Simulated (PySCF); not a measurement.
Input for PySCF:
```python
from pyscf import gto, scf, solvent

mol = gto.M(
    atom='''
C    -0.937200   -0.047200    0.220700
C    -0.266600    1.191500    0.380400
Si    1.184500   -0.225500    0.228900
C    -0.425600   -0.921000   -0.778100
H    -1.520500   -0.450800    1.038700
H    -0.496800    1.780100    1.257000
H    -0.105900    1.811700   -0.495700
H     2.133600    0.260100   -0.746400
H     1.508200   -0.918300    1.458100
H    -0.295600   -0.537300   -1.784700
H    -0.778000   -1.943200   -0.779000
''',
    basis='6-31g*',
    charge=1,
    spin=0,
    verbose=3,
)

mf = scf.RHF(mol)
mf = mf.PCM()
mf.with_solvent.method = 'IEF-PCM'
mf.with_solvent.eps = 35.688
mf.kernel()
```

Task: What number of basis functions does HF/6-31G*, IEF-PCM(acetonitrile) in PySCF give?

Result: 74

Task: Estimate the Mulliken (on the basis functions themselves) charges in atom order that HF/6-31G*, IEF-PCM(acetonitrile) returns for this input.

Result: C1 0.00, C2 -0.63, Si3 0.77, C4 -0.63, H5 0.33, H6 0.28, H7 0.31, H8 -0.01, H9 -0.02, H10 0.31, H11 0.28

Task: What total energy does HF/6-31G*, IEF-PCM(acetonitrile) give?

Result: -406.3833 Eh

Task: Predict the nuclear repulsion energy from HF/6-31G*, IEF-PCM(acetonitrile).

Result: 161.3422 Eh

Task: Estimate the HOMO-LUMO gap that HF/6-31G*, IEF-PCM(acetonitrile) returns for this input.

Result: 12.81 eV

Task: Give the HOMO energy at the level HF/6-31G*, IEF-PCM(acetonitrile).

Result: -11.66 eV

Task: Roughly what does it cost on one core?

Result: roughly 27 core-seconds.
